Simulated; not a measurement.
Cost and result for the atomization energy of C2H7BOSe (12 atoms, 12 bonds).

```xyz
12

B     0.713   -1.032    1.402
C     0.244    0.090    0.455
Se   -1.123   -1.610    0.388
O     0.821    0.317   -0.727
C     0.082    1.116   -1.631
H     0.483   -0.918    2.570
H     1.566   -1.770    1.003
H    -0.418    0.894    0.791
H    -2.070   -1.042    1.356
H     0.734    1.331   -2.475
H    -0.804    0.571   -1.973
H    -0.229    2.053   -1.158
```

The species carries charge 0 and has multiplicity 1. Correlated methods include outer-core shells of Se, which these sets cover unevenly. Scalar relativity is left out up to krypton. The bonds changed during the relaxation, so this is another structure than the one it started from. All single points use the PBE0-D4/def2-TZVP geometry. It is one conformer, not always the lowest. Program: an electronic-structure code. All runs use 4 threads of an AMD EPYC 9R45 on a shared host. Times are those of one run each, without the atoms' runs, and a repeat can differ threefold. Electronic energies, without spin–orbit coupling; frozen cores. CCSD(T)/CBS adds CCSD(T) − MP2 in def2-TZVPP to the MP2 limit, and its time is that of the two runs behind it. T1 = 0.013. With those shells the extrapolation isn't a true limit. B3LYP takes the VWN-RPA correlation (the form of Gaussian; ORCA's B3LYP/G).

CCSD(T)/CBS is a level of theory with its own doubt, some kJ/mol a heavy atom from the limit and from the frozen cores, so smaller differences don't rank the functionals.

```
                            level  functions  wall time
           LDA (SPW92)/def2-TZVPP        270      0.7 s
             revPBE-D4/def2-TZVPP        270      1.1 s
               BLYP-D4/def2-TZVPP        270      1.1 s
               PBE0-D4/def2-TZVPP        270      1.5 s
              BHLYP-D4/def2-TZVPP        270      1.6 s
            r2SCANh-D4/def2-TZVPP        270      2.2 s
B3LYP-D4/def2-TZVPP (with forces)        270      2.4 s
                B2PLYP/def2-TZVPP        270        3 s
                 CCSD(T)/def2-SVP        123      4.6 s
 ωB97M-V/def2-TZVPP (with forces)        270      5.5 s
                   MP2/def2-QZVPP        527       14 s
               CCSD(T)/def2-TZVPP        270      110 s
                CCSD(T)/CBS(def2)          –      120 s
```

**Question.** What atomization energy does each give, and how far from CCSD(T)/CBS? (An estimate is asked.)

**Answer.** The program gave:
```json
{"level": "LDA (SPW92)/def2-TZVPP", "atomization (kJ/mol)": "4966.0", "difference from CCSD(T)/CBS": "687.1", "per bond": "57.3"}
{"level": "revPBE-D4/def2-TZVPP", "atomization (kJ/mol)": "4290.7", "difference from CCSD(T)/CBS": "11.8", "per bond": "1.0"}
{"level": "BLYP-D4/def2-TZVPP", "atomization (kJ/mol)": "4293.4", "difference from CCSD(T)/CBS": "14.5", "per bond": "1.2"}
{"level": "PBE0-D4/def2-TZVPP", "atomization (kJ/mol)": "4310.7", "difference from CCSD(T)/CBS": "31.8", "per bond": "2.6"}
{"level": "BHLYP-D4/def2-TZVPP", "atomization (kJ/mol)": "4154.3", "difference from CCSD(T)/CBS": "-124.6", "per bond": "-10.4"}
{"level": "r2SCANh-D4/def2-TZVPP", "atomization (kJ/mol)": "4288.8", "difference from CCSD(T)/CBS": "9.9", "per bond": "0.8"}
{"level": "B3LYP-D4/def2-TZVPP (with forces)", "atomization (kJ/mol)": "4291.7", "difference from CCSD(T)/CBS": "12.8", "per bond": "1.1"}
{"level": "B2PLYP/def2-TZVPP", "atomization (kJ/mol)": "4239.2", "difference from CCSD(T)/CBS": "-39.7", "per bond": "-3.3"}
{"level": "CCSD(T)/def2-SVP", "atomization (kJ/mol)": "4064.2", "difference from CCSD(T)/CBS": "-214.7", "per bond": "-17.9"}
{"level": "ωB97M-V/def2-TZVPP (with forces)", "atomization (kJ/mol)": "4289.2", "difference from CCSD(T)/CBS": "10.3", "per bond": "0.9"}
{"level": "MP2/def2-QZVPP", "atomization (kJ/mol)": "4300.2", "difference from CCSD(T)/CBS": "21.3", "per bond": "1.8"}
{"level": "CCSD(T)/def2-TZVPP", "atomization (kJ/mol)": "4176.2", "difference from CCSD(T)/CBS": "-102.7", "per bond": "-8.6"}
{"level": "CCSD(T)/CBS(def2)", "atomization (kJ/mol)": "4278.9", "difference from CCSD(T)/CBS": "0.0", "per bond": "0.0"}
```

From PBE to PBE0 (25 % exact exchange), in def2-TZVPP and without D4, the atomization energy moves by −84.6 kJ/mol: exact exchange takes away binding that semilocal exchange gives to molecules. At CCSD(T), def2-SVP lies −214.7 kJ/mol from the extrapolated value and def2-TZVPP −102.7 kJ/mol: correlation converges slowly with the basis, and small sets miss more of it in the bonded molecule than in its fragments. In def2-TZVPP, CCSD(T) changes the Hartree–Fock value by +1099.1 kJ/mol (the triples alone add +72.0 kJ/mol) and MP2 changes it by +1163.2 kJ/mol; breaking electron pairs costs correlation energy, which Hartree–Fock lacks.

For some Ge, Se and Sn compounds the MP2-based and the directly extrapolated limit differ by 10 to 25 kJ/mol.
